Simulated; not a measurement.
A nudged elastic band was laid between two geometries of C3H8OSe (13 atoms, charge 0, multiplicity 1).

Level of theory: RKS PBE/def2-SVP.

```
movable images  : 5
climbing image  : yes
spring          : 5.0 eV/Å²
optimiser       : quadratic models (default)
start path      : through a guess of the saddle point
force threshold : 0.05 eV/Å
iteration limit : 60
end points      : relaxed
```

First end point:

```xyz
13
Properties=species:S:1:pos:R:3
C -1.470 0.791 1.298
O -0.426 -0.076 0.935
C -0.227 -0.158 -0.455
C 0.995 -1.016 -0.735
Se 2.703 -0.256 -0.079
H -1.284 1.841 0.960
H -1.543 0.787 2.403
H -2.456 0.471 0.877
H -1.118 -0.622 -0.958
H -0.099 0.860 -0.906
H 1.097 -1.225 -1.816
H 0.896 -1.986 -0.208
H 2.951 0.555 -1.301
```

Last end point:

```xyz
13
Properties=species:S:1:pos:R:3
C -1.562 0.731 1.394
O -0.471 0.008 0.883
C -0.455 -0.026 -0.555
C 0.654 -0.840 -1.120
Se 2.291 -0.018 -0.973
H -1.568 1.797 1.050
H -1.492 0.723 2.500
H -2.547 0.285 1.102
H -1.417 -0.466 -0.927
H -0.425 1.027 -0.941
H 3.216 -0.383 0.263
H 0.652 -1.919 -0.888
H 3.142 -0.955 -1.774
```

Question: Which bonds break or form, and what moves?

Answer: Bonds broken: C4–H11. Bonds formed: Se5–H11.

Question: What energy profile does the band end with?

Answer: The forces met the threshold. The highest image is number 2 of 0 to 6, 3.72 eV above the first end and 0.95 eV above the last; the last end lies 2.77 eV above the first. Neighbouring images differ by up to 3.1 eV, so the band resolves the path poorly. A vibrational analysis at the climbing image gives one clearly imaginary mode, 901i cm⁻¹: a first-order saddle point. The orbitals stay closed-shell, which can raise the energy where a bond breaks towards radicals; this wasn't checked here.

```json
{"image": "0", "path coordinate (Å)": "0.00", "energy (eV)": "0.00", "C4–H11 (Å)": "1.11", "Se5–H11 (Å)": "2.56"}
{"image": "1", "path coordinate (Å)": "1.11", "energy (eV)": "0.62", "C4–H11 (Å)": "1.12", "Se5–H11 (Å)": "2.23"}
{"image": "2", "path coordinate (Å)": "2.23", "energy (eV)": "3.72", "C4–H11 (Å)": "1.91", "Se5–H11 (Å)": "1.52"}
{"image": "3", "path coordinate (Å)": "3.66", "energy (eV)": "2.97", "C4–H11 (Å)": "2.44", "Se5–H11 (Å)": "1.49"}
{"image": "4", "path coordinate (Å)": "5.09", "energy (eV)": "2.95", "C4–H11 (Å)": "2.54", "Se5–H11 (Å)": "1.50"}
{"image": "5", "path coordinate (Å)": "6.53", "energy (eV)": "2.92", "C4–H11 (Å)": "2.77", "Se5–H11 (Å)": "1.55"}
{"image": "6", "path coordinate (Å)": "7.97", "energy (eV)": "2.77", "C4–H11 (Å)": "2.95", "Se5–H11 (Å)": "1.59"}
```

Question: What is the geometry of the highest image?

Answer: 
```xyz
13
Properties=species:S:1:pos:R:3
C -1.362 0.878 1.358
O -0.444 -0.064 0.858
C -0.449 -0.179 -0.573
C 0.649 -1.030 -1.113
Se 2.387 -0.555 -0.094
H -1.209 1.897 0.920
H -1.221 0.945 2.455
H -2.424 0.587 1.160
H -1.401 -0.656 -0.925
H -0.432 0.852 -1.014
H 2.516 -1.297 -1.419
H 0.610 -2.072 -0.715
H 2.800 0.659 -0.882
```

Time of the run: 120 s on 2 threads of AMD EPYC 9R45 96-Core Processor (Zen 5), on a shared host, peak memory 0.19 GiB.
